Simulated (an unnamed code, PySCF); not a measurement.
Three-fold rotor about C1–B2 in CH5BBrN (SMILES CB(N)Br); single points on GFN2-xTB geometries with the dihedral held.
Lowest point of the scan (H–C–B–Br dihedral 60°, with one C–H bond eclipsing B–N) (charge 0, multiplicity 1):
```xyz
9

C     -1.14165     0.13477    -0.33703
B      0.17104    -0.11733     0.50521
N      0.19106    -0.10918     1.88656
Br     1.82109    -0.45274    -0.38656
H     -1.37348    -0.72347    -0.96832
H     -1.01965     0.98136    -1.01298
H     -2.01439     0.33146     0.28222
H      1.02210    -0.26982     2.43381
H     -0.62245     0.05731     2.45413
```

Cores are frozen in the correlated methods. Filled d and f shells under p-block atoms count as core. CBS(a, b) extrapolates the correlation energy as X⁻³ and adds the Hartree–Fock energy of set b. MP2 and its Hartree–Fock in cc-pVQZ are density fitted. Rows in 6-31G* carry no dispersion term and start afresh at each structure (6-31G* with six Cartesian d functions); the Pople sets are all-electron and without relativity.

Codes used: unnamed code (Gaussian basis) for Hartree–Fock, density functionals and correlated methods; PySCF for 6-31G* rows. Each number belongs to the level named beside it.

Energies above the 60° point (kcal/mol):

```tsv
dihedral (°)	PBE/def2-TZVPP	B3LYP/6-31G*	MP2/CBS(cc-pVTZ, cc-pVQZ) + ΔCCSD(T)/cc-pVTZ
0	0.895	0.957	0.966
20	0.645	0.688	0.687
40	0.191	0.212	0.197
60	0.000	0.000	0.000
80	0.230	0.254	0.237
100	0.660	0.709	0.703
120	0.895	0.951	0.965
```

Moments of inertia of the two ends about the bond: 3.095 and 242.679 u Å².

Problem. Fit V = V₃/2 (1 − cos 3φ) + V₆/2 (1 − cos 6φ), φ counted from the 60° point, and estimate the harmonic torsional frequency.

Solution. 
V₃ is the energy at φ = 60°; at φ = 20° (mean of both sides) V = 0.25 V₃ + 0.75 V₆. The reduced moment I₁I₂/(I₁ + I₂) = 3.056 u Å² gives F = 16.8576/I = 5.517 cm⁻¹ (a rough rule where the frame isn't a symmetric top). Near the minimum V = kφ²/2 with k = (9V₃ + 36V₆)/2, and ω = √(2Fk), with 1 kcal/mol = 349.755 cm⁻¹.
- PBE/def2-TZVPP: V₃ = 0.90, V₆ = -0.018 kcal/mol, k = 1296 cm⁻¹/rad², ω = 120 cm⁻¹
- B3LYP/6-31G*: V₃ = 0.96, V₆ = -0.009 kcal/mol, k = 1451 cm⁻¹/rad², ω = 127 cm⁻¹
- MP2/CBS(cc-pVTZ, cc-pVQZ) + ΔCCSD(T)/cc-pVTZ: V₃ = 0.97, V₆ = -0.033 kcal/mol, k = 1315 cm⁻¹/rad², ω = 120 cm⁻¹

The unnamed code is a first-principles code.
